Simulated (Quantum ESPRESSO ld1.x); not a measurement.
The run below uses ld1.x (Quantum ESPRESSO 7.5).

```
 &input
    zed=62.0,
    iswitch=1,
    rel=1,
    dft='SLA-NOC',
    config='[Kr] 4d10 4f6 5s2 5p5.5 6s2 5d0.5',
    verbosity='high',
    prefix='ld1',
    max_out_wfc=37,
    file_charge='ld1.rho',
 /
```

Command: `OMP_NUM_THREADS=1 ld1.x < ld1.in > ld1.out`

Output:

```
     Program LD1 v.7.5 starts

     --------------------------- All-electron run ----------------------------

     scalar relativistic calculation

     atomic number is 62.00
     dft =SLA-NOC   lsd =0 sic =0 latt =0  beta=0.20 tr2=1.0E-14
     Exchange-correlation= SLA-NOC
                           (   1   0   0   0   0   0   0)
     mesh =2093 r(mesh) = 100.37023 a.u. xmin = -8.00 dx = 0.00800
     1 Ry =  13.60569312 eV, c = 137.03599908

     n l     nl                  e(Ry)          e(Ha)          e(eV)
     1 0     1S 1( 2.00)   -3427.533044232   -1713.766522116 -46633.9627687
     2 0     2S 1( 2.00)    -560.145280385    -280.072640192  -7621.1647892
     2 1     2P 1( 6.00)    -499.885830042    -249.942915021  -6801.2932001
     3 0     3S 1( 2.00)    -122.676810372     -61.338405186  -1669.1030352
     3 1     3P 1( 6.00)    -103.839718633     -51.919859317  -1412.8113457
     4 0     4S 1( 2.00)     -24.343885287     -12.171942644   -331.2154326
     4 1     4P 1( 6.00)     -18.150986197      -9.075493099   -246.9567481
     3 2     3D 1(10.00)     -78.278445784     -39.139222892  -1065.0325115
     4 2     4D 1(10.00)      -9.462333405      -4.731166703   -128.7416045
     4 3     4F 1( 6.00)      -0.201475090      -0.100737545     -2.7412082
     5 0     5S 1( 2.00)      -3.195429194      -1.597714597    -43.4760290
     5 1     5P 1( 5.50)      -1.712054402      -0.856027201    -23.2936868
     6 0     6S 1( 2.00)      -0.231792115      -0.115896057     -3.1536924
     5 2     5D 1( 0.50)      -0.104112369      -0.052056184     -1.4165209

     final scf error:  8.5E-15 reached in  32 iterations

     Etot =  -20826.977991 Ry,  -10413.488995 Ha, -283365.471224 eV

     Ekin =   22268.575062 Ry,   11134.287531 Ha,  302979.398585 eV
     Encl =  -50731.270957 Ry,  -25365.635478 Ha, -690234.104379 eV
     Eh   =    8079.212999 Ry,    4039.606500 Ha,  109923.292744 eV
     Exc  =    -443.495096 Ry,    -221.747548 Ha,   -6034.058175 eV

     normalization and overlap integrals

     s(1S/1S) =  1.000000  <r> =   0.0228  <r2> =    0.0007  r(max) =   0.0145
     s(1S/2S) = -0.021317
     s(1S/3S) = -0.009200
     s(1S/4S) = -0.004417
     s(1S/5S) = -0.001807
     s(1S/6S) = -0.000536
     s(2S/2S) =  1.000000  <r> =   0.0971  <r2> =    0.0111  r(max) =   0.0825
     s(2S/3S) = -0.005760
     s(2S/4S) = -0.002648
     s(2S/5S) = -0.001074
     s(2S/6S) = -0.000318
     s(2P/2P) =  1.000000  <r> =   0.0855  <r2> =    0.0089  r(max) =   0.0665
     s(2P/3P) = -0.004653
     s(2P/4P) = -0.002021
     s(2P/5P) = -0.000728
     s(3S/3S) =  1.000000  <r> =   0.2553  <r2> =    0.0744  r(max) =   0.2334
     s(3S/4S) = -0.001855
     s(3S/5S) = -0.000730
     s(3S/6S) = -0.000215
     s(3P/3P) =  1.000000  <r> =   0.2535  <r2> =    0.0745  r(max) =   0.2297
     s(3P/4P) = -0.001583
     s(3P/5P) = -0.000554
     s(4S/4S) =  1.000000  <r> =   0.5796  <r2> =    0.3792  r(max) =   0.5406
     s(4S/5S) = -0.000492
     s(4S/6S) = -0.000143
     s(4P/4P) =  1.000000  <r> =   0.6138  <r2> =    0.4286  r(max) =   0.5626
     s(4P/5P) = -0.000377
     s(3D/3D) =  1.000000  <r> =   0.2311  <r2> =    0.0628  r(max) =   0.1880
     s(3D/4D) = -0.001132
     s(3D/5D) = -0.000219
     s(4D/4D) =  1.000000  <r> =   0.6713  <r2> =    0.5233  r(max) =   0.5856
     s(4D/5D) = -0.000158
     s(4F/4F) =  1.000000  <r> =   1.0056  <r2> =    1.4093  r(max) =   0.6144
     s(5S/5S) =  1.000000  <r> =   1.4051  <r2> =    2.2232  r(max) =   1.2522
     s(5S/6S) = -0.000075
     s(5P/5P) =  1.000000  <r> =   1.6543  <r2> =    3.1164  r(max) =   1.4231
     s(6S/6S) =  1.000000  <r> =   4.2647  <r2> =   20.7800  r(max) =   3.5711
     s(5D/5D) =  1.000000  <r> =   3.2094  <r2> =   13.0078  r(max) =   2.1573

     ------------------------ End of All-electron run ------------------------
```

Run on one thread of a shared host, so times are rough (Intel(R) Xeon(R) Processor @ 2.60GHz): 0.75 s of CPU time, 0.78 s wall, 32 iterations on 2093 mesh points.
